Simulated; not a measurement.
Saddle point of CH₅F₂Si, doublet (CH₂F₂ ([F][CH2][F]) + SiH₃ → CHF₂ ([F][CH][F]) + SiH₄; bonds formed: H1–Si5; bonds broken: H1–C2), PBE0-D4/def2-TZVP structure:

| atom | x (Å) | y (Å) | z (Å) |
| --- | --- | --- | --- |
| H1 | -0.1470 | -0.0606 | 0.0341 |
| C2 | -1.1167 | -0.0297 | -1.1968 |
| F3 | -0.5055 | -0.7443 | -2.1371 |
| F4 | -1.1796 | 1.2487 | -1.5569 |
| Si5 | 1.0035 | -0.0064 | 1.1879 |
| H6 | -2.0951 | -0.4375 | -0.9324 |
| H7 | 2.1215 | 0.8519 | 0.7178 |
| H8 | 0.4208 | 0.5612 | 2.4327 |
| H9 | 1.4985 | -1.3834 | 1.4506 |

Energies are electronic, without zero-point energy. Barriers and step energies count from the start structure reached by relaxing down the imaginary mode; all methods use the PBE0-D4 structures, on which another method's saddle can fall below an end. Basis: def2-TZVPP, with def2-QZVPP for the basis limit; cores frozen in the correlated methods; orbitals are unrestricted. B3LYP uses VWN-RPA correlation. Extrapolation: Hartree–Fock as exp(−7.88 √X), correlation as X^−2.97.

```json
{"method": "SPW92", "barrier (kcal/mol)": "?", "step energy (kcal/mol)": "13.32"}
{"method": "PBE-D4", "barrier (kcal/mol)": "15.25", "step energy (kcal/mol)": "12.04"}
{"method": "BLYP-D4", "barrier (kcal/mol)": "15.72", "step energy (kcal/mol)": "10.48"}
{"method": "r2SCAN-D4", "barrier (kcal/mol)": "?", "step energy (kcal/mol)": "10.56"}
{"method": "B97M-V", "barrier (kcal/mol)": "17.59", "step energy (kcal/mol)": "11.68"}
{"method": "PBE0-D4", "barrier (kcal/mol)": "18.65", "step energy (kcal/mol)": "12.11"}
{"method": "B3LYP-D4", "barrier (kcal/mol)": "18.36", "step energy (kcal/mol)": "10.82"}
{"method": "r2SCAN0-D4", "barrier (kcal/mol)": "19.36", "step energy (kcal/mol)": "10.64"}
{"method": "BHLYP-D4", "barrier (kcal/mol)": "21.61", "step energy (kcal/mol)": "10.35"}
{"method": "CAM-B3LYP-D4", "barrier (kcal/mol)": "19.73", "step energy (kcal/mol)": "10.48"}
{"method": "wB97X-V", "barrier (kcal/mol)": "?", "step energy (kcal/mol)": "9.97"}
{"method": "wB97M-V", "barrier (kcal/mol)": "20.76", "step energy (kcal/mol)": "10.81"}
{"method": "B2PLYP", "barrier (kcal/mol)": "21.10", "step energy (kcal/mol)": "11.14"}
{"method": "PBE-QIDH", "barrier (kcal/mol)": "22.39", "step energy (kcal/mol)": "12.32"}
{"method": "RPA on PBE", "barrier (kcal/mol)": "24.40", "step energy (kcal/mol)": "12.39"}
{"method": "HF", "barrier (kcal/mol)": "28.97", "step energy (kcal/mol)": "7.96"}
{"method": "MP2", "barrier (kcal/mol)": "26.32", "step energy (kcal/mol)": "13.87"}
{"method": "CCSD", "barrier (kcal/mol)": "24.75", "step energy (kcal/mol)": "12.27"}
{"method": "CCSD(T)", "barrier (kcal/mol)": "23.64", "step energy (kcal/mol)": "12.46"}
```

Problem. Fill in the withheld barriers. (Judge from chemistry; the value comes from the calculation.)

Solution. By the calculation: SPW92 10.94; wB97X-V 19.60; r2SCAN-D4 17.06 kcal/mol. Each is the energy of the saddle less that of the start structure, by the same method.

For comparison, the barrier by CCSD(T) at an estimated basis limit (MP2 extrapolated from triple and quadruple zeta, plus CCSD(T) − MP2 in triple zeta) is 23.12 kcal/mol.

No T1 diagnostic of these runs exceeds 0.016. ⟨S²⟩ of the unrestricted Hartree–Fock references: 0.75 to 0.78 (a pure state has 0.75).

Radical steps of this kind take place in plasma deposition and etching.

Labels in which every atom is bracketed show which atoms are joined, not bond orders.

For scale, one of the runs: CCSD(T)/def2-TZVPP, 205 basis functions, launched by `dft run in.yaml --threads 8 --pin off --events-out ev --progress --plain --max-ram 19148MiB`. The run took 32 s on 8 CPU threads of an Intel Xeon 6975P-C (shared host), with 7.8 GiB of host memory at its peak.
